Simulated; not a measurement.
F3+, configuration [He] 2s2 3s2 (not the ground configuration). Calculated with a radial shooting solver on a logarithmic mesh with Libxc functionals: non-relativistic Kohn-Sham, PBE, spin-polarised, spherical densities, point nucleus.

Local quantities along the radius. ELF = 1/(1 + alpha^2) is the electron localisation function; alpha = (tau - tau_W)/tau_unif compares the Pauli kinetic energy density with that of the uniform gas (summed over spins); s = |grad rho|/(2 (3 pi^2)^(1/3) rho^(4/3)) is the reduced gradient.

| r (bohr) | ELF | alpha | s |
|---|---|---|---|
| 0.006225 | 1.000 | 2.970e-06 | 0.3894 |
| 0.007851 | 1.000 | 4.888e-06 | 0.3932 |
| 0.009822 | 1.000 | 7.977e-06 | 0.3978 |
| 0.01229 | 1.000 | 0.00001315 | 0.4037 |
| 0.0155 | 1.000 | 0.00002239 | 0.4115 |
| 0.01939 | 1.000 | 0.00003806 | 0.4212 |
| 0.02426 | 1.000 | 0.00006605 | 0.4335 |
| 0.03059 | 1.000 | 0.0001202 | 0.4501 |
| 0.03827 | 1.000 | 0.0002215 | 0.4711 |
| 0.04788 | 1.000 | 0.0004257 | 0.4987 |
| 0.06038 | 1.000 | 0.0008852 | 0.5371 |
| 0.07554 | 1.000 | 0.001920 | 0.5878 |
| 0.0945 | 1.000 | 0.004534 | 0.6583 |
| 0.1192 | 1.000 | 0.01237 | 0.7633 |
| 0.1491 | 0.999 | 0.03751 | 0.9129 |
| 0.1865 | 0.982 | 0.1349 | 1.134 |
| 0.2352 | 0.728 | 0.6109 | 1.444 |
| 0.2943 | 0.127 | 2.625 | 1.615 |
| 0.3682 | 0.035 | 5.220 | 1.016 |
| 0.4643 | 0.193 | 2.047 | 0.3337 |
| 0.5809 | 0.870 | 0.3873 | 0.4408 |
| 0.7326 | 0.963 | 0.1950 | 0.8076 |
| 0.9166 | 0.622 | 0.7801 | 1.266 |
| 1.147 | 0.054 | 4.172 | 1.446 |
| 1.446 | 0.045 | 4.627 | 0.4650 |
| 1.809 | 0.620 | 0.7835 | 0.3836 |
| 2.263 | 0.988 | 0.1087 | 0.9164 |
| 2.854 | 1.000 | 0.01816 | 1.827 |
| 3.571 | 1.000 | 0.003788 | 3.626 |
| 4.468 | 1.000 | 0.0008327 | 8.480 |
| 5.634 | 1.000 | 0.0001767 | 26.15 |

On this mesh the ELF has minima near r = 0.37, 1.3 bohr, which separate the shells, and maxima near 0.73 (0.96).

Time and hardware: the run behind this took 0.12 s on one thread of Arm Neoverse N1. The host was shared, so the time is rough.
